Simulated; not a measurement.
Consider the ligand exchange at the Se–C bond: `FC1([SeH])C[SiH2]1` + PH₃ → `P[SeH]` + `FC1C[SiH2]1`.

Gas-phase electronic energies from the program, PBE0-D4/def2-TZVP geometries. CBS: MP2 limit from def2 TZ/QZ plus the TZ coupled-cluster correction, frozen cores. This one scheme is used for every species. Functionals use def2-TZVPP. HSE06 is defined as in plane-wave codes. For Se outer-core shells are correlated without core-valence functions, which leaves a few kJ/mol of doubt a bond. Scalar relativity is left out up to krypton. Each species was taken in one conformer, which may not be the lowest.

Task: Is it downhill or uphill in electronic energy at CCSD(T)/CBS, and by how much? (Estimate.)

Result: Computed: Downhill: ΔE = -44.7 kJ/mol.

Task: What do these levels give: LDA (SPW92), revPBE-D4, B97M-V, PBE0-D4, r2SCANh-D4, BHLYP-D4, r2SCAN0, HSE06, BHLYP, RPA@PBE/def2-TZVPP, MP2/def2-SVP, MP2/def2-TZVPP? (Best estimate.)

Result: the program gave: LDA (SPW92) -41.5, revPBE-D4 -45.5, B97M-V -46.2, PBE0-D4 -50.6, r2SCANh-D4 -49.1, BHLYP-D4 -51.0, r2SCAN0 -52.5, HSE06 -54.3, BHLYP -56.8, RPA@PBE/def2-TZVPP -38.1, MP2/def2-SVP -34.6, MP2/def2-TZVPP -38.5 kJ/mol.

Largest T1 diagnostic among the species: 0.013.

From BLYP to BHLYP (50 % exact exchange), in def2-TZVPP and without D4, ΔE moves by −3.4 kJ/mol. The D4 term adds +6.7 kJ/mol with B3LYP and +3.7 kJ/mol with PBE0; it sums over pairs of atoms, weighted by their polarisabilities, and B3LYP, whose exchange is more repulsive, gets the larger term.

B3LYP here is the variant with VWN-RPA as its local correlation; programs differ in this.

Wall times of runs on species here (4 to 10 atoms): revPBE-D4/def2-TZVPP single point (4 runs), 0.55 to 2.6 s each; PBE0-D4/def2-TZVPP single point (4 runs), 0.65 to 4.2 s each; B97M-V/def2-TZVPP single point (4 runs), 2.4 to 12 s each; PBE0-D4/def2-TZVP vibrational analysis (4 runs), 8.5 s to 3.4 min each. They ran on 2 to 4 threads of Arm Neoverse V1 or Intel Xeon Platinum 8259CL (where recorded). Some hosts were shared, and the program was a development build.
